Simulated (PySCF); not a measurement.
# Magnetic susceptibility: SMILES CSC[C+]1C=CCO1, [C$_{6}$H$_{9}$OS]+, charge +1

Geometry (Å), atoms numbered from 1 in this order:
```xyz
17

C     2.5051    0.3093   -0.4004
S     1.5261   -1.1983   -0.5618
C     0.6954   -1.2212    1.0834
C    -0.4103   -0.4429    0.5281
C    -1.5678   -0.9212   -0.1704
C    -2.2702    0.1617   -0.5549
C    -1.5510    1.3726   -0.0930
O    -0.4087    0.8686    0.5915
H     2.9636    0.4889   -1.3687
H     3.2756    0.1638    0.3513
H     1.8605    1.1450   -0.1358
H     1.2863   -0.7217    1.8449
H     0.4413   -2.2410    1.3538
H    -1.7933   -1.9556   -0.3385
H    -3.1942    0.1946   -1.0991
H    -2.1308    1.9805    0.6116
H    -1.2348    2.0289   -0.9126
```

Total charge +1.

Method used: GIAO X3LYP/3-21G magnetisability, rotational g tensor and spin-rotation constants, non-relativistic, gas phase (PySCF). Geometry: GFN2-xTB.

For an ion the centre-of-mass motion in the field is neglected.

Question: How diamagnetic is it, and how anisotropic?

Answer: Isotropic -1379 × 10⁻³⁰ J/T², or -83.0 × 10⁻⁶ cm³/mol; principal values -1640, -1288, -1208 × 10⁻³⁰ J/T², anisotropy 398 × 10⁻³⁰ J/T² (root of half the summed squared differences of the principal values). The susceptibility is in cgs units.

Question: Split it along the inertial axes a, b, c into diamagnetic and paramagnetic parts about the centre of mass, with the quadrupole moment.

Answer: 
| axis | χ (10⁻⁶ cm³/mol) | diamagnetic (10⁻⁶ cm³/mol) | paramagnetic (10⁻⁶ cm³/mol) | summed x² of all electrons (Å²) | quadrupole Θ (D Å) |
| --- | --- | --- | --- | --- | --- |
| a | -80.7 | -463.0 | 382.3 | 201.9 | +15.85 |
| b | -77.7 | -1024.1 | 946.5 | 69.6 | -3.76 |
| c | -90.8 | -1151.6 | 1060.9 | 39.5 | -12.09 |

Anisotropies 2χaa − χbb − χcc = +7.1 and 2χbb − χaa − χcc = +16.1 × 10⁻⁶ cm³/mol. Θ is traceless in Buckingham's convention.

Question: And the rotational g tensor?

Answer: 
| axis | rotational constant (GHz) | g | nuclear part | electronic part |
| --- | --- | --- | --- | --- |
| a | 3.4233 | -0.0035 | 0.6114 | -0.6149 |
| b | 1.2724 | +0.0038 | 0.5696 | -0.5658 |
| c | 1.1278 | +0.0129 | 0.5750 | -0.5621 |

Asymmetric top; isotopes 12C, 1H, 16O, 32S; no vibrational averaging.

Timing: the PySCF run behind this (17 atoms in its input) took 22 s (wall time) on one thread of Arm Neoverse N1, with a peak memory of 0.57 GiB. The host was shared with other jobs, which can slow a run.
